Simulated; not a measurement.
PBE exchange is replaced step by step with exact exchange (0 % is PBE, 25 % PBE0; no dispersion term), basis def2-SVP. System: Cu(py)(NH2) (C5H7CuN2). The state is a singlet with charge 0. Geometry: B3LYP-D4/def2-SVP.

Geometry of the singlet:

```xyz
15

Cu   -1.930    0.704   -0.669
N    -0.219    0.053   -0.103
C    -0.122   -0.902    0.845
C     1.102   -1.399    1.285
C     2.279   -0.893    0.729
C     2.180    0.095   -0.252
C     0.918    0.539   -0.639
H    -1.063   -1.273    1.257
H     1.124   -2.173    2.055
H     3.254   -1.263    1.053
H     3.069    0.523   -0.719
H     0.802    1.311   -1.402
N    -3.561    1.243   -1.288
H    -4.279    1.214   -0.558
H    -3.553    2.221   -1.594
```

The restricted singlet is unstable towards broken spin symmetry in Hartree–Fock (as tested in another run); at PBE-D4/def2-SVP, PBE with 10 % exact exchange/def2-SVP, PBE with 15 % exact exchange/def2-SVP, PBE0-D4/def2-SVP and others this wasn't settled.

```tsv
exact exchange (%)	HOMO (eV)	LUMO (eV)	gap (eV)
0	-3.49	-2.41	1.08
10	-3.81	-2.19	1.62
15	-3.99	-2.08	1.92
25	-4.39	-1.82	2.57
40	-5.08	-1.38	3.70
```

Timing: 5 timed runs behind this (inputs of 15 atoms) took 4.1 to 7.5 s of wall time each (median 6.5 s), on 2 threads of AMD EPYC 7R13. Among them: PBE-D4/def2-SVP single point, 4.1 s; PBE0-D4/def2-SVP single point, 6.5 s. The times give a sense of scale, and aren't a controlled comparison. The hosts were shared, so the times are rough. The program was a development build.
